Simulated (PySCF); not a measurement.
Change of the metal M in molecular fluorides and oxyfluorides (the Nb species is [Nb(=O)(F)3]). Gas-phase values, no solvent.

The HOMO from two functionals at the same geometries (PBE-D3(BJ)/def2-SVP), both in PySCF: PBE-D3(BJ)/def2-TZVP and B3LYP-D3(BJ)/def2-TZVP. B3LYP has the VWN-RPA correlation part, as in Gaussian. 

```tsv
species	PBE-D3(BJ)/def2-TZVP (eV)
M = Zr ([Zr(F)4])	-10.14
M = Nb, oxo	-8.93
M = Ta, oxo ([Ta(=O)(F)3])	-8.61
M = Mo, oxo ([Mo(=O)(F)4])	-10.07
```

Task: What does B3LYP-D3(BJ)/def2-TZVP give for each?

Result: 
- M = Zr ([Zr(F)4]): -11.90
- M = Nb, oxo: -10.37
- M = Ta, oxo ([Ta(=O)(F)3]): -10.00
- M = Mo, oxo ([Mo(=O)(F)4]): -11.68
Over these rows, drawn at random from the members with no instability flagged (it was tested for open shells, ions and some series alone), PBE minus B3LYP-D3(BJ): mean +1.55 eV, from +1.38 eV to +1.76 eV.
